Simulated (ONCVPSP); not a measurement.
**What the settings do to the ONCV potential of americium**

Base potential:

americium, optimised norm-conserving Vanderbilt (ONCV), made with ONCVPSP 4.0.1 (PBE, scalar-relativistic). Core [Xe] 4f14 5d10, reference 5f7 6s2 6p6 7s2. Waves: 6s+7s: rc 2.65 bohr, ncon 3, nbas 6, qcut 6 1/bohr, 2 projectors; 6p: rc 1.85 bohr, ncon 3, nbas 7, qcut 5 1/bohr, 2 projectors, debl 3.4 Ha; d scattering state at 0.26 Ha: rc 2.15 bohr, ncon 4, nbas 8, qcut 5.2 1/bohr, 1 projector; 5f: rc 1.20 bohr, ncon 4, nbas 7, qcut 10.2 1/bohr, 2 projectors, debl 1.5 Ha. Local part: polynomial inside 0.95 bohr (lpopt 3, dvloc0 0 Ha). Core correction: Teter function, fcfact 5.5, rcfact 1.5.

In the d channel the program set the typed energies aside and used 0.050 Ha.

Cutoffs, loose and tight: the cutoffs (Ha) at which the residual kinetic energy of the hardest occupied pseudo-wave falls to 1 and 0.1 mHa per electron. They do not see the model core or the augmentation charge, which bear on the density cutoff. Test errors are all-electron minus pseudo excitation energies from the reference, over the configurations 5f7 6s2 6p6 7s1; 5f7 6s2 6p6 7s0; 5f6 6s2 6p6 7s0; 5f7 6s2 6p6 6d1 7s1. A dash means not determined; rows that change the core or the reference have their own tests. The largest error is taken over the tests solved by every variant that gives reliable tests at all: 5f7 6s2 6p6 6d1 7s1; 5f7 6s2 6p6 7s0; 5f7 6s2 6p6 7s1.

A true bound ghost makes a file unfit for plane-wave use even where its test errors are small: the radial tests pick states by their node count and pass the ghost by.

| change | outcome | cutoff, loose | cutoff, tight | bound ghosts | GHOST(+) flags above zero | largest test error (meV) |
| --- | --- | --- | --- | --- | --- | --- |
| base | generated, projector energies reset by the program | 78 Ha | 136 Ha | s, p, d | f | -15 |
| core correction Teter function, fcfact 1.4, rcfact 1.5 | generated, projector energies reset by the program | 78 Ha | 136 Ha | s, p, d | f | -12 |
| core correction Teter function, fcfact 2.2, rcfact 1.5 | generated, projector energies reset by the program | 78 Ha | 136 Ha | s, p, d | f | -13 |
| core correction Teter function, fcfact 2.8, rcfact 1.5 | generated, projector energies reset by the program | 78 Ha | 136 Ha | s, p, d | f | -13 |
| core correction Teter function, fcfact 3.4, rcfact 1.5 | generated, projector energies reset by the program | 78 Ha | 136 Ha | s, p, d | f | -13 |
| core correction Teter function, fcfact 4.1, rcfact 1.5 | generated, projector energies reset by the program | 78 Ha | 136 Ha | s, p, d | f | -14 |
| core correction Teter function, fcfact 4.9, rcfact 1.5 | generated, projector energies reset by the program | 78 Ha | 136 Ha | s, p, d | f | -15 |
| core correction Teter function, fcfact 5.4, rcfact 1.5 | generated, projector energies reset by the program | 78 Ha | 136 Ha | s, p, d | f | -15 |
| core correction Teter function, fcfact 6.1, rcfact 1.5 | generated, projector energies reset by the program | 78 Ha | 136 Ha | s, p, d | f | -15 |
| core correction Teter function, fcfact 7, rcfact 1.5 | generated, projector energies reset by the program | 78 Ha | 136 Ha | s, p, d | f | -16 |
| core correction Teter function, fcfact 7.8, rcfact 1.5 | generated, projector energies reset by the program | 78 Ha | 136 Ha | s, p, d | f | -17 |

Reading the sweep of the fcfact (base included, trends over the rows without a ghost): Bound ghosts are found at 1.4, 2.2, 2.8, 3.4, 4.1, 4.9, 5.4, 5.5, 6.1, 7, 7.8. Every judged row has one, so this setting neither creates nor removes them.

Run times: 11 timed runs behind this took 4.4 to 4.5 s of wall time each (median 4.5 s), on one thread (processor not recorded).
